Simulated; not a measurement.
Reactions of CH5AlN2 (`N=[CH][AlH][NH2]`).

Calculated with an electronic-structure code (gas phase, PBE0-D4/def2-TZVP geometries, no zero-point term in ΔE). CCSD(T)/CBS is the MP2 limit (def2-TZVPP, def2-QZVPP) plus CCSD(T) − MP2 in def2-TZVPP, frozen cores. This one scheme is used for every species. DFT in def2-TZVPP. One conformer a species, not always the lowest.

```
                                                          reaction  CCSD(T)/CBS(def2) (kcal/mol)
`N=[CH][AlH][NH2]` + `[OH][AlH2]` → `N=C[O][AlH2]` + `[NH2][AlH2]`                           3.7
              `N=[CH][AlH][NH2]` + NH₃ → `[NH2][AlH][NH2]` + `C=N`                         -22.9
               `N=[CH][AlH][NH2]` + HCl → `[NH2][AlH][Cl]` + `C=N`                         -42.6
                    `N=[CH][AlH][NH2]` + H₂ → `N=[CH][AlH2]` + NH₃                             ?
```

**Question.** Fill in the missing values. (Estimate.)

**Answer.** Computed: `N=[CH][AlH][NH2]` + H₂ → `N=[CH][AlH2]` + NH₃: +20.1 kcal/mol.

Largest T1 diagnostic: 0.015, for `N=C[O][AlH2]`.

Wall-clock times of runs on species here: PBE0-D4/def2-TZVP vibrational analysis (11 runs), 0.15 to 99 s each. They ran on 2 to 4 threads of various AMD EPYC, Arm Neoverse and Intel Xeon processors (where recorded). Some shared hosts; development build.
